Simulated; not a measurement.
Fr2+, 85 electrons, occupied as [Hg] 6p4 5f1 (not the ground configuration).

Method: Dirac Kohn-Sham, PBE, spin-unpolarised, spherical densities, finite nucleus; open shells fill j = l - 1/2 first; Fermi nuclear charge, rms radius 5.6951 fm; computed with a radial shooting solver on a logarithmic mesh with Libxc functionals.

Energy parts (Ry):
| part | energy |
|---|---|
| total | -48633.6096 |
| kinetic | 57897.2969 |
| electron-nucleus | -124001.0126 |
| Hartree | 18334.7495 |
| exchange-correlation | -864.6434 |

Orbitals (lengths in bohr, moments of r in powers of bohr; <r^-3> diverges for s and p1/2):
orbital  occ.  eigenvalue (Ry)      <r^2>   <1/r>  <r^-3>
1s1/2       2        -7432.048  0.0003058   111.3       -
2s1/2       2        -1359.386   0.004546   27.82       -
2p1/2       2        -1309.307   0.003165   27.79       -
2p3/2       4        -1095.515   0.004337   21.36   28870
3s1/2       2        -336.1999    0.02940   10.17       -
3p1/2       2        -313.2764    0.02654   10.09       -
3p3/2       4        -264.7664    0.03276   8.398    6991
3d3/2       4        -227.3942    0.02477   8.300    1236
3d5/2       6        -217.2837    0.02644   7.941   980.7
4s1/2       2        -82.26140     0.1385   4.345       -
4p1/2       2        -72.08043     0.1392   4.237       -
4p3/2       4        -59.80910     0.1683   3.654    1782
4d3/2       4        -43.29605     0.1710   3.467   291.0
4d5/2       6        -41.01229     0.1806   3.341   225.2
4f5/2       6        -19.42658     0.1838   3.044   52.92
4f7/2       8        -18.86646     0.1891   2.996   49.85
5s1/2       2        -17.44538     0.6306   1.873       -
5p1/2       2        -13.70250     0.7002   1.758       -
5p3/2       4        -11.07354     0.8541   1.545   378.7
5d3/2       4         -5.66068      1.177   1.301   47.51
5d5/2       6         -5.29524      1.253   1.255   36.14
5f5/2       1         -0.56653      10.11  0.5030   1.314
5f7/2       0         -0.55412      10.78  0.4851   1.164
6s1/2       2         -3.26402      3.372  0.7542       -
6p1/2       2         -2.29774      4.396  0.6548       -
6p3/2       2         -1.92403      5.501  0.5761   52.59
6d3/2       0         -0.88175      12.16  0.3846   3.720
6d5/2       0         -0.85329      12.92  0.3723   2.836
7s1/2       0         -0.93301      18.46  0.3115       -

The highest occupied level is 5f5/2 at -7.708 eV. The configuration is held as typed, so some empty levels lie below it. The density falls to 0.001 e/bohr^3 at r = 4.16 bohr. The electron density at the nucleus is 4.087e+06 e/bohr^3.

The calculation behind this took 0.27 s on one thread (processor not recorded).
